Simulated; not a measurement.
The gradient vanishes at this geometry of C3H8Al2 (point group C1).

```xyz
13

C     -0.6501    -0.7322    -0.6052
C      0.1381     0.1257    -1.3682
C      0.8574     1.2231    -0.7263
Al     1.1466    -0.3726     0.5003
Al    -1.4188    -0.2921     1.2235
H     -1.0231    -1.6284    -1.1095
H      0.4202    -0.1480    -2.3951
H      1.6059     1.7484    -1.3191
H      0.2455     1.8910    -0.1047
H      0.2729    -0.0866     1.9213
H      2.3504    -1.3895     0.5961
H     -1.9275     1.2147     1.3970
H     -2.0174    -1.5536     1.9900
```
Charge 0, spin multiplicity 1.

Minimum or saddle, according to PBE-D3(BJ)/def2-TZVP, restricted?

Minimum. Vibrational wavenumbers (cm⁻¹): 144, 267, 295, 322, 368, 432, 441, 468, 510, 513, 566, 601, 684, 718, 727, 800, 857, 984, 1005, 1023, 1162, 1192, 1290, 1405, 1444, 1522, 1848, 1882, 1934, 3015, 3021, 3083, 3140. The finite-difference Hessian keeps the D3 coordination weights fixed.
